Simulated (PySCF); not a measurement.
## ¹⁹F chemical shifts

Computational details: structure optimised with GFN2-xTB, σ from GIAO-PBE0/pcSseg-1, in PySCF 2.14 (a single conformation, non-relativistic, no solvent model, fast rotation and ring inversion assumed for equivalent nuclei).

Shieldings were converted by a linear fit to measured shifts: ¹⁹F: δ = 146.13 − 0.903σ +14.6 on sp3 carbon (rms 6.0 ppm, 223 shifts, 7.0 ppm with the 5 outliers that the fit left out vs CFCl3, solution or neat liquid). Occasional misses reach two or three times the rms, and more in compound classes unlike the fitted ones.

Q: Give the ¹⁹F shifts of `C[C@@H](F)[Si@H](C=O)OC=O`, `C[SiH2]/C(F)=C/C(F)(F)F`.

A: 
| compound | environment | δ (ppm) |
| --- | --- | --- |
| C[C@@H](F)[Si@H](C=O)OC=O | fluorine on an sp3 carbon | -216.3 |
| [CH3:1][SiH2:2]/[C:3]([F:4])=[CH:5]/[C:6]([F:7])([F:8])[F:9] | F7/8/9: fluorine of a CF3 group (×3) | -57.5 |
| [CH3:1][SiH2:2]/[C:3]([F:4])=[CH:5]/[C:6]([F:7])([F:8])[F:9] | F4: vinylic fluorine | -84.3 |

Q: Match the shifts -97.2, -172.8, -215.3 ppm to `C[C@@H](F)[Si@H](C=O)C(=O)O`, `CO[C@H]1OC=C(F)[SiH2]O1`, `O=C[C@@H]1O[C@H](F)OC[SiH2]1`.

A: -97.2: O=C[C@@H]1O[C@H](F)OC[SiH2]1 (fluorine on an sp3 carbon); -172.8: CO[C@H]1OC=C(F)[SiH2]O1 (vinylic fluorine); -215.3: C[C@@H](F)[Si@H](C=O)C(=O)O (fluorine on an sp3 carbon).

Time and hardware: 5 timed runs behind this (PBE0/pcSseg-1 NMR shielding; inputs of 15 to 16 atoms) took 34 to 67 s of wall time each (median 62 s), on one thread of Arm Neoverse N1 or Arm Neoverse V2. The hosts were shared with other jobs, which can slow a run.
